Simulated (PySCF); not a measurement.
Species: C2H9AsOSi2.
Structure used (PBE0-D3(BJ)/def2-SVP), in Å, numbered top down from 1:
```xyz
15
C2H9AsOSi2 angstrom
C      2.472   -0.459   -0.668
C      1.461   -0.605    0.195
Si     0.006    0.560    0.310
As     0.439    2.499   -0.973
O     -1.358   -0.131   -0.336
Si    -2.406   -1.394   -0.528
H      2.511    0.375   -1.380
H      3.311   -1.163   -0.711
H      1.487   -1.468    0.876
H     -0.269    0.866    1.747
H     -0.800    3.184   -0.407
H      1.336    3.075    0.119
H     -3.181   -1.619    0.730
H     -3.350   -1.066   -1.634
H     -1.662   -2.645   -0.866
```

The closed-shell ground state was solved at several levels (PySCF, density fitting, gas phase). Relativistic effects, spin–orbit coupling among them, are left out although an element past zinc is present.

| level | basis functions | HOMO (eV) | LUMO (eV) | gap (eV) | dipole (D) |
| --- | --- | --- | --- | --- | --- |
| wB97X-D/def2-SVPD | 221 | -9.05 | 0.86 | 9.91 | 1.17 |
| BHandHLYP/def2-SVPD | 221 | -8.23 | 0.11 | 8.34 | 1.18 |
| B3LYP/def2-SVPD | 221 | -7.09 | -1.13 | 5.96 | 1.13 |
| LDA/def2-SVPD | 221 | -6.33 | -2.14 | 4.19 | 1.12 |
| PBE0/def2-SVPD | 221 | -7.29 | -0.93 | 6.36 | 1.14 |
| PBE/def2-SVPD | 221 | -6.23 | -1.91 | 4.32 | 1.10 |
| HF/def2-SVPD | 221 | -9.68 | 2.28 | 11.96 | 1.30 |

(1) What might PBE0/pcSseg-1 (185 basis functions) give for the same quantities?

(2) Over all these levels, which gives the widest orbital gap and which the narrowest?

(3) In the def2-SVPD basis, how does the gap go with the fixed share of exact exchange?

(4) How far do the dipole and the HOMO energy spread over the levels?

Answers

(1) HOMO -7.34 eV, LUMO -0.87 eV, gap 6.47 eV, dipole 1.21 D.

(2) HF/def2-SVPD (Hartree–Fock, all exact exchange) has the widest, 11.96 eV, and LDA/def2-SVPD (LDA) the narrowest, 4.19 eV. The two share the basis. From the narrowest to the widest the HOMO moves by -3.35 eV and the LUMO by +4.42 eV. The HOMO need not be the same orbital at Hartree–Fock and at DFT levels.

(3) LDA (0 %) 4.19 eV; PBE (0 %) 4.32 eV; B3LYP (20 %) 5.96 eV; PBE0 (25 %) 6.36 eV; BHandHLYP (50 %) 8.34 eV; HF (100 %) 11.96 eV. Each rise in the share widens the gap here.

(4) The dipole runs from 1.10 to 1.30 D (mean 1.17 D) and the HOMO from -9.68 to -6.23 eV.

One conformer stands for the species.

Timing: 8 timed runs behind this (inputs of 15 atoms) took 28 s to 6.3 min of wall time each (median 4 min), on one thread (processor not recorded). Among them: PBE0/pcSseg-1 NMR shielding, 28 s; TDDFT wB97X-D/def2-SVPD, 54 s; TDDFT BHandHLYP/def2-SVPD, 3.5 min; TDDFT LDA/def2-SVPD, 4.5 min; TDDFT PBE0/def2-SVPD, 5.5 min; TDDFT PBE/def2-SVPD, 6.3 min. This isn't a like-for-like benchmark.
